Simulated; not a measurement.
Isolated molecules relaxed with PBE0-D4/def2-TZVP; ΔE leaves out vibrations. CCSD(T)/CBS adds triple-zeta CCSD(T) − MP2 to the extrapolated MP2 energy (def2 sets, frozen cores). DFT in def2-TZVPP. B3LYP here is the variant with VWN-RPA as its local correlation; programs differ in this. HSE06 is defined as in plane-wave codes. One conformer a species, not always the lowest.

Consider the substitution at a C–Si bond: `C[SiH]1[CH2][AlH]1` + `SBS` → `CSBS` + `[CH2]1[AlH][SiH2]1`.

| level | ΔE (kJ/mol) | difference from CCSD(T)/CBS |
| --- | --- | --- |
| PBE-D4 | 44.8 | -2.5 |
| revPBE-D4 | 42.4 | -4.9 |
| BLYP-D4 | 42.9 | -4.4 |
| r2SCAN-D4 | 47.6 | 0.3 |
| B97M-V | 48.3 | 1.0 |
| PBE0-D4 | 46.5 | -0.8 |
| B3LYP-D4 | 44.9 | -2.4 |
| r2SCANh-D4 | 47.9 | 0.6 |
| r2SCAN0-D4 | 48.3 | 1.0 |
| HSE06-D4 | 46.5 | -0.8 |
| BHLYP-D4 | 46.3 | -1.0 |
| CAM-B3LYP-D4 | 46.5 | -0.8 |
| ωB97X-V | 45.3 | -2.0 |
| B2PLYP | 46.3 | -1.0 |
| PBE-QIDH | 48.2 | 0.9 |
| PBE | 44.6 | -2.7 |
| revPBE | 43.9 | -3.4 |
| BLYP | 43.1 | -4.2 |
| r2SCAN | 47.5 | 0.2 |
| B3LYP | 44.7 | -2.6 |
| r2SCANh | 47.8 | 0.5 |
| r2SCAN0 | 48.2 | 0.9 |
| HSE06 | 46.2 | -1.1 |
| BHLYP | 45.7 | -1.6 |
| CAM-B3LYP | 46.1 | -1.2 |
| LC-ωPBE | 48.2 | 0.9 |
| RPA@PBE/def2-TZVPP | 45.4 | -1.9 |
| HF/def2-SVP | 46.0 | -1.3 |
| MP2/def2-SVP | 48.7 | 1.4 |
| CCSD(T)/def2-SVP | 46.4 | -0.9 |
| HF/def2-TZVPP | 43.8 | -3.5 |
| MP2/def2-TZVPP | 49.8 | 2.5 |
| SCS-MP2/def2-TZVPP | 47.0 | -0.3 |
| CCSD/def2-TZVPP | 48.7 | 1.4 |
| CCSD(T)/def2-TZVPP | 48.4 | 1.1 |
| HF/def2-QZVPP | 43.7 | -3.6 |
| MP2/def2-QZVPP | 49.2 | 1.9 |
| HF/CBS(def2) | 43.7 | -3.6 |
| MP2/CBS(def2) | 48.7 | 1.4 |
| CCSD/CBS(def2) | 47.6 | 0.3 |
| CCSD(T)/CBS | 47.3 | 0 |

Largest T1 diagnostic among the species: 0.014.

Leaving LDA and LC-ωPBE aside and taking each functional with its dispersion term where it has one, the values spread over 5.9 kJ/mol, from revPBE-D4 to r2SCAN0-D4. In def2-TZVPP, CCSD(T) changes the Hartree–Fock value by +4.6 kJ/mol (the triples alone add −0.3 kJ/mol) and MP2 changes it by +6.0 kJ/mol.

CCSD(T)/CBS has its own doubt, a few kJ/mol and more with outer-core shells, so smaller differences from it don't rank the levels.

Wall-clock times of runs on species here (6 to 11 atoms): BLYP-D4/def2-TZVPP single point (4 runs), 1.7 to 4.1 s each; BHLYP-D4/def2-TZVPP single point (4 runs), 2.3 to 5.5 s each; revPBE-D4/def2-TZVPP single point (4 runs), 2 to 6 s each; r2SCANh-D4/def2-TZVPP single point (4 runs), 4.8 to 8 s each; B97M-V/def2-TZVPP single point (4 runs), 5.5 to 11 s each; PBE0-D4/def2-TZVP vibrational analysis (4 runs), 46 s to 3.9 min each. They ran on 2 threads of various AMD EPYC, Arm Neoverse and Intel Xeon processors (where recorded). Some hosts were shared, so the times are rough. The program was a development build.
